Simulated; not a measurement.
Input (B3LYP-D3(BJ)/def2-TZVP):

Input:
```yaml
crystal:
  periodic: [false, false, false]
  atoms:
    - {symbol: Zn, position_ang: [-0.00000000, -0.00000000, -1.70988717]}
    - {symbol: Zn, position_ang: [0.00000000, 0.00000000, 1.70988717]}
basis:
  gaussian:
    orbitals: def2-TZVP
hamiltonian:
  xc: b3lyp
  dispersion: d3bj
phonons: {temperatures: {t_min: 298.15, t_max: 298.15, t_step: 100}}
```

Output:

```
Functional definition: B3LYP
integrals: 0.04 GiB planned
872 factors; integrals over basis functions are off by at most 3.6e-4 eV
mean field: 0.36 GiB planned
mean field evaluation 1: about -96842.2030 eV, gradient 3.0e1 eV
mean field evaluation 2: about -96840.6523 eV, gradient 5.9e1 eV
mean field evaluation 4: about -96842.7451 eV, gradient 1.9e-1 eV
mean field evaluation 8: about -96842.7508 eV, gradient 1.8e-3 eV
mean field -96842.75077745 eV, -3558.9054486972 hartree, gradient 1.8e-5 eV, S^2 0.000000; 0 other end points of the search recorded, 0 dependent functions left out
the calculation of the forces begins
reference -96842.75096669 eV, -3558.9054556517 hartree; 30, 30 occupied and 66, 66 virtual orbitals, 872 factors
these checks for a lower state are left out or cut short: stability, starts, cluster_reference, orbital_swaps, neighbouring_geometries, increment
integrals: 0.04 GiB planned
872 factors; integrals over basis functions are off by at most 3.6e-4 eV
mean field: 0.36 GiB planned
mean field evaluation 16: about -96842.7451 eV, gradient 8.3e-2 eV
mean field -96842.75077749 eV, -3558.9054486986 hartree, gradient 9.7e-7 eV, S^2 0.000000; 0 other end points of the search recorded, 0 dependent functions left out
the calculation of the forces begins
reference -96842.75096673 eV, -3558.9054556531 hartree; 30, 30 occupied and 66, 66 virtual orbitals, 872 factors
these checks for a lower state are left out or cut short: stability, starts, cluster_reference, orbital_swaps, neighbouring_geometries, increment
integrals: 0.04 GiB planned
872 factors; integrals over basis functions are off by at most 3.6e-4 eV
mean field: 0.36 GiB planned
mean field -96842.75077749 eV, -3558.9054486986 hartree, gradient 9.7e-7 eV, S^2 0.000000; 0 other end points of the search recorded, 0 dependent functions left out
the calculation of the forces begins
reference -96842.75096673 eV, -3558.9054556531 hartree; 30, 30 occupied and 66, 66 virtual orbitals, 872 factors
these checks for a lower state are left out or cut short: stability, starts, cluster_reference, orbital_swaps, neighbouring_geometries, increment
integrals: 0.04 GiB planned
872 factors; integrals over basis functions are off by at most 3.6e-4 eV
mean field: 0.36 GiB planned
mean field -96842.75077749 eV, -3558.9054486986 hartree, gradient 9.7e-7 eV, S^2 0.000000; 0 other end points of the search recorded, 0 dependent functions left out
the calculation of the forces begins
reference -96842.75096673 eV, -3558.9054556531 hartree; 30, 30 occupied and 66, 66 virtual orbitals, 872 factors
these checks for a lower state are left out or cut short: stability, starts, cluster_reference, orbital_swaps, neighbouring_geometries, increment
integrals: 0.04 GiB planned
872 factors; integrals over basis functions are off by at most 3.6e-4 eV
mean field: 0.36 GiB planned
mean field evaluation 32: about -96842.7508 eV, gradient 1.2e-2 eV
mean field -96842.75077749 eV, -3558.9054486986 hartree, gradient 9.7e-7 eV, S^2 0.000000; 0 other end points of the search recorded, 0 dependent functions left out
the calculation of the forces begins
reference -96842.75096673 eV, -3558.9054556531 hartree; 30, 30 occupied and 66, 66 virtual orbitals, 872 factors
these checks for a lower state are left out or cut short: stability, starts, cluster_reference, orbital_swaps, neighbouring_geometries, increment
integrals: 0.04 GiB planned
872 factors; integrals over basis functions are off by at most 3.6e-4 eV
mean field: 0.36 GiB planned
mean field -96842.75067566 eV, -3558.9054449564 hartree, gradient 2.8e-6 eV, S^2 0.000000; 0 other end points of the search recorded, 0 dependent functions left out
the calculation of the forces begins
reference -96842.75086487 eV, -3558.9054519099 hartree; 30, 30 occupied and 66, 66 virtual orbitals, 872 factors
these checks for a lower state are left out or cut short: stability, starts, cluster_reference, orbital_swaps, neighbouring_geometries, increment
integrals: 0.04 GiB planned
872 factors; integrals over basis functions are off by at most 3.6e-4 eV
mean field: 0.36 GiB planned
mean field -96842.75087809 eV, -3558.9054523956 hartree, gradient 2.9e-6 eV, S^2 0.000000; 0 other end points of the search recorded, 0 dependent functions left out
the calculation of the forces begins
reference -96842.75106736 eV, -3558.9054593510 hartree; 30, 30 occupied and 66, 66 virtual orbitals, 872 factors
Total energy: -96842.85618691 eV, -3558.9093224233 hartree
Atom 0 at    -0.000000    -0.000000    -1.709887 Å, force     0.000000     0.000000    -0.000127 eV/Å
Atom 1 at     0.000000     0.000000     1.709887 Å, force    -0.000000     0.000000     0.000127 eV/Å
Dipole moment:    -0.000000    -0.000000     0.000000 e Å
Vibrations: 43.74 cm⁻¹, zero-point energy 0.002711 eV
```
